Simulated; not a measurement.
Au (SMILES [Au]), doublet (core potentials on Au).

Input for the program:
Input:
```yaml
crystal:
  periodic: [false, false, false]
  atoms:
    - {symbol: Au, position_ang: [0.00000000, 0.00000000, 0.00000000]}
basis:
  gaussian:
    orbitals: def2-TZVP
hamiltonian:
  xc: lc_wpbe
magnetization: {spin_polarized: true, initial_magnetization: 1}
```

### Question
Estimate the <S^2> that LC-WPBE/def2-TZVP returns for this input.

### Answer
0.751

### Question
What is the computed number of basis functions (LC-WPBE/def2-TZVP)?

### Answer
40

### Question
Predict the total energy from LC-WPBE/def2-TZVP.

### Answer
-135.7197 Eh
